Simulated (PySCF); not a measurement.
**Predicted spectroscopic data**

- geometry: GFN2-xTB
- σ from GIAO-PBE0/pcSseg-1
- code: PySCF 2.14
- non-relativistic Hamiltonian, fast rotation and ring inversion assumed for equivalent nuclei, one conformer, gas phase

Chemical shifts δ = σref − σ; 1H (σref 31.72), 13C (σref 186.93) vs TMS, all at this level. Splittings of carbon signals by F and P are missing where no couplings were computed. Where no couplings were computed, multiplicities follow the n + 1 count of equivalent neighbours, and m marks all less simple cases (inequivalent or close neighbours, rings, F or P nearby). Shifts are as computed. Against solution values, carbons near 30 ppm lie about +3 ppm off and those near 130 ppm about +5 ppm. Of 1211 compounds with measured shifts, 218 miss one by over three times the rms of a fit or turn the order of signals round; such compounds aren't used in these exercises. OH and NH positions are gas-phase values without hydrogen bonding to other molecules.

Compound 1 (C₅H₄F₆O). 1H NMR (500 MHz, computed): δ 1.67 (m, 2H), 1.36 (m, 2H). 13C{1H} NMR (computed): δ 132.7, 131.3, 63.4, 13.3. Structure: `FC(F)(F)OC1(C(F)(F)F)CC1`.

Compound 2 (C₅H₁₃NSi). 1H NMR (500 MHz, computed): δ 8.77 (m, 1H), 8.74 (m, 1H), 4.86 (s, 2H), 1.06 (s, 9H). 13C{1H} NMR (computed): δ 172.0 (CH2), 28.5 (CH3), 21.5 (C). Structure: SMILES C=N[SiH2]C(C)(C)C.

Compound 3 (C₅H₁₃NSi). 1H NMR (500 MHz, computed): δ 4.97 (m, 1H), 2.85 (s, 3H), 1.98 (m, 1H), 1.77 (m, 2H), 1.12 (d, 3H), 0.91 (m, 2H), 0.31 (br s, 1H). 13C{1H} NMR (computed): δ 33.1, 30.8, 29.5, 24.1. Structure: `CN[Si@H]1C[C@@H](C)C1`.

Run times: 3 timed runs behind this (PBE0/pcSseg-1 NMR shielding; inputs of 16 to 20 atoms) took 34 s to 1.8 min of wall time each, on one thread of Intel Xeon at 2.5 GHz (where recorded). Some hosts were shared with other jobs.
